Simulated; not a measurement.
Calculated with an electronic-structure code (gas phase, PBE0-D4/def2-TZVP geometries, no zero-point term in ΔE). CCSD(T)/CBS adds triple-zeta CCSD(T) − MP2 to the extrapolated MP2 energy (def2 sets, frozen cores). This one scheme is used for every species. One conformer a species, not always the lowest.

Consider the formal exchange of groups at a B–O bond: `BOC#N` + `CO[SiH](O)F` → `B[Si](O)(F)OC` + `N#CO`.

```csv
species,CCSD(T)/CBS(def2) energy (Eh)
`BOC#N`,-193.90056
`CO[SiH](O)F`,-580.44380
`B[Si](O)(F)OC`,-605.80390
`N#CO`,-168.48100
```

(1) Work out ΔE.

Largest T1 diagnostic among the species: 0.016.

Answers

(1) ΔE = (-605.80390) + (-168.48100) − (-193.90056) − (-580.44380) = 0.05946 Eh = +37.3 kcal/mol.

The D4 term adds −1.0 kcal/mol with B3LYP and −0.6 kcal/mol with PBE0; it sums over pairs of atoms, weighted by their polarisabilities, and B3LYP, whose exchange is more repulsive, gets the larger term. In def2-TZVPP, CCSD(T) changes the Hartree–Fock value by −2.9 kcal/mol (the triples alone add −0.1 kcal/mol) and MP2 changes it by −1.4 kcal/mol.

B3LYP here is the variant with VWN-RPA as its local correlation; programs differ in this.

Wall-clock times of runs on species here (4 to 12 atoms): PBE0-D4/def2-TZVPP single point (4 runs), 1.6 to 3.4 s each; CCSD(T)/def2-TZVPP single point (4 runs), 6.6 s to 5.5 min each. They ran on 2 to 4 threads of various AMD EPYC and Arm Neoverse processors (where recorded). Some hosts were shared, and the program was a development build.
